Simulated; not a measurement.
Problem. Charge is removed step by step from the 5s1/2 level of the lutetium ion Lu+, starting from [Xe] 4f14 6s2. Level of theory: Dirac Kohn-Sham, PBE, spin-unpolarised, spherical densities, finite nucleus; Fermi nuclear charge, rms radius 5.37 fm (a radial shooting solver on a logarithmic mesh with Libxc functionals). At the starting occupation the eigenvalue is -69.799 eV. Estimate the energy to remove one whole electron from this level, the eigenvalue at the end, and how far E(n) bends from a straight line.

Solution. Delta-SCF 77.160 eV; final eigenvalue -84.723 eV; the deviation from the straight line is -1.867 eV at 0.5 electron removed, the largest on the grid computed. Slater's transition state (half an electron removed) gives 77.109 eV. Integrating minus the eigenvalue over the occupation (Janak's theorem) gives 77.160 eV. The mean slope of the eigenvalue, de/dn, is 14.9 eV per electron.

Run times: 11 timed runs behind this took 0.16 s of wall time each, on one thread (processor not recorded).
